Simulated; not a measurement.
`FC[C@@H](F)[C@@H](F)OC(F)F` + `[CH3][AlH][SH]` → `[CH3][AlH][S]CF` + `FCC(F)OC(F)F`  (substitution at a C–C bond)

Calculated with an electronic-structure code (gas phase, PBE0-D4/def2-TZVP geometries, no zero-point term in ΔE). CCSD(T)/CBS is the MP2 limit (def2-TZVPP, def2-QZVPP) plus CCSD(T) − MP2 in def2-TZVPP, frozen cores. This one scheme is used for every species. DFT in def2-TZVPP. One conformer a species, not always the lowest.

```json
{"level": "ωB97X-V", "ΔE (eV)": "0.30"}
{"level": "ωB97M-V", "ΔE (eV)": "0.30"}
{"level": "B2PLYP", "ΔE (eV)": "0.26"}
{"level": "PBE", "ΔE (eV)": "0.20"}
{"level": "r2SCAN", "ΔE (eV)": "0.27"}
{"level": "MP2/def2-TZVPP", "ΔE (eV)": "0.30"}
{"level": "SCS-MP2/def2-TZVPP", "ΔE (eV)": "0.29"}
{"level": "MP2/def2-QZVPP", "ΔE (eV)": "0.27"}
```

Q: What does CCSD(T)/CBS give? (Estimate.)

A: the program gave: +0.29 eV. The listed levels differ from it by 0.01, 0.01, -0.03, -0.09, -0.02, 0.01, 0.00, -0.02 eV.

Largest T1 diagnostic among the species: 0.012.

From PBE to PBE0 (25 % exact exchange), in def2-TZVPP and without D4, ΔE moves by +0.05 eV.

CCSD(T)/CBS has its own doubt, a few kJ/mol and more with outer-core shells, so smaller differences from it don't rank the levels.

Wall times of runs on species here: PBE0-D4/def2-TZVP vibrational analysis (2 runs), 2.3 to 2.4 min each. They ran on 2 to 4 threads of AMD EPYC 7R13 (where recorded), plus one NVIDIA H100 GPU for one of the runs. Some shared hosts and GPUs; development build.
